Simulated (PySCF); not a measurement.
## Computed properties of In(H)2(Me)(NH3) (CH₈InN), SMILES N.[CH3][InH2] (of its parts, which are bonded in the computed structure), neutral, multiplicity 1

In(H)2(Me)(NH3) (CH8InN), SMILES N.[CH3][InH2] (of its parts, which are bonded in the computed structure), neutral, multiplicity 1. Geometry: PBE0-D3(BJ)/def2-SVP. The structure was generated by enumeration; whether it is a known compound was not checked. The def2 effective core potentials stand for the cores of In; spin–orbit coupling is left out. Other conformers were not sampled. All values are computed for the isolated molecule unless a solvent is named; none is compared with measurement here.

**Structure.** All 27 harmonic modes at PBE0-D3(BJ)/def2-SVP (PySCF) are real, so it is a minimum.

**Vibrations.** The strongest infrared lines (harmonic, unscaled, degenerate partners summed) lie at 1724 cm⁻¹ (400 km/mol, H 99 %), 621 cm⁻¹ (191 km/mol, H 97 %), 1738 cm⁻¹ (180 km/mol, H 100 %). The softest mode is at 49 cm⁻¹ and the zero-point energy is 53.4 kcal/mol.

**Electronic structure.** CAM-B3LYP/def2-TZVP (PySCF) places the frontier levels at -8.13 and 0.30 eV, a gap of 8.43 eV, and gives a dipole moment of 4.62 D and a mean polarisability of 64.1 bohr³. PBE/def2-TZVP (PySCF) at the same geometry gives -5.66 and -1.15 eV, so its gap is 3.92 eV narrower. An orbital gap is neither the optical nor the fundamental gap.

**Excitations.** TDA-ωB97X/def2-SVPD (PySCF) has S1 at 6.20 eV (200 nm, f = 0.019, weak); the most intense of the 10 singlets computed lies at 7.78 eV (f = 0.56). T1 (TDA) is at 5.97 eV, 0.23 eV under S1. TDA-PBE/def2-SVPD (PySCF) puts S1 at 4.53 eV. No vertical singlet excitation falls in the visible range (under 3.1 eV).
